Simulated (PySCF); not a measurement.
Mean harmonic wavenumber (cm⁻¹) of eight silicon and germanium compounds: PBE-D3(BJ) beside ωB97X-D3(BJ), computed with PySCF for isolated molecules in the bases named; differences from unrounded values. The eight are the first of their class met in an unordered collection, after screening for sound electronic states; none was chosen by its value. Each level has its own optimised geometry.

```
molecule                                                           basis  ωB97X-D3(BJ)  PBE-D3(BJ)  difference
--------------------------------------------------------------  --------  ------------  ----------  ----------
GeH₇NSi₂, SMILES [GeH2]1[SiH2][SiH2][NH]1                       def2-SVP          1095        1036         -60
C5H8Si, SMILES C#C[C@@H]1C[C@@H]1[SiH3]                         def2-SVP          1309        1249         -60
C2H6F2Si, SMILES C[C@@H](F)[SiH2]F                              def2-SVP          1278        1224         -54
Ge(H)2(F)(OMe) (CH5FGeO), SMILES C[O][GeH2][F]                  def2-SVP          1278        1217         -60
CH10O2Si3, SMILES [SiH3][Si@@H](O)[Si@@H](C)O                   def2-SVP          1138        1090         -49
CH6F2OSi2, SMILES OC([SiH2]F)[SiH2]F                            def2-SVP          1069        1018         -51
(silylamino)silyloxymethane (CH₉NOSi₂), SMILES CO[SiH2]N[SiH3]  def2-SVP          1251        1196         -55
CH₃Cl₂NSi₂, SMILES C1[Si](Cl)(Cl)[SiH2]N=1                      def2-SVP           897         844         -53
```

PBE-D3(BJ) lies below ωB97X-D3(BJ) in 8 and above it in 0 of the eight; the mean signed difference is -55 and the largest -60 cm⁻¹.
